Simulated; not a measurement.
Gas-phase electronic energies from the program, PBE0-D4/def2-TZVP geometries. CCSD(T)/CBS adds triple-zeta CCSD(T) − MP2 to the extrapolated MP2 energy (def2 sets, frozen cores). This one scheme is used for every species. DFT in def2-TZVPP. Each species was taken in one conformer, which may not be the lowest.

`COB(F)Cl` + `CC(C)N` → `CC(C)NB(F)Cl` + CH₃OH  (ligand exchange at a B–O bond)

```tsv
level	ΔE (kcal/mol)
ωB97X-V	2.4
B2PLYP	3.0
HF/def2-TZVPP	4.2
MP2/def2-TZVPP	2.1
SCS-MP2/def2-TZVPP	2.5
MP2/def2-QZVPP	2.1
MP2/CBS(def2)	1.9
CCSD/CBS(def2)	2.4
```

**Question.** What does CCSD(T)/CBS give? (Best estimate.)

**Answer.** The calculation gave: +2.2 kcal/mol. The listed levels differ from it by 0.2, 0.8, 2.0, -0.1, 0.3, -0.1, -0.3, 0.2 kcal/mol.

Largest T1 diagnostic among the species: 0.012.

In def2-TZVPP, CCSD(T) changes the Hartree–Fock value by −1.7 kcal/mol (the triples alone add −0.1 kcal/mol) and MP2 changes it by −2.0 kcal/mol. The D4 term adds −0.9 kcal/mol with B3LYP and −0.6 kcal/mol with PBE0; it sums over pairs of atoms, weighted by their polarisabilities, and B3LYP, whose exchange is more repulsive, gets the larger term.

B3LYP here is the variant with VWN-RPA as its local correlation; programs differ in this.

CCSD(T)/CBS has its own doubt, a few kJ/mol and more with outer-core shells, so smaller differences from it don't rank the levels.

Wall-clock times of runs on species here (6 to 15 atoms): PBE0-D4/def2-TZVPP single point (4 runs), 1.2 to 2.6 s each on 2 to 4 threads, plus one NVIDIA H100 GPU for one of the runs; PBE0-D4/def2-TZVP vibrational analysis (3 runs), 29 s to 1.9 min each on 2 to 4 threads. They ran on AMD EPYC 7R13 or Arm Neoverse V2 (where recorded). Some hosts and some GPUs were shared, and the program was a development build.
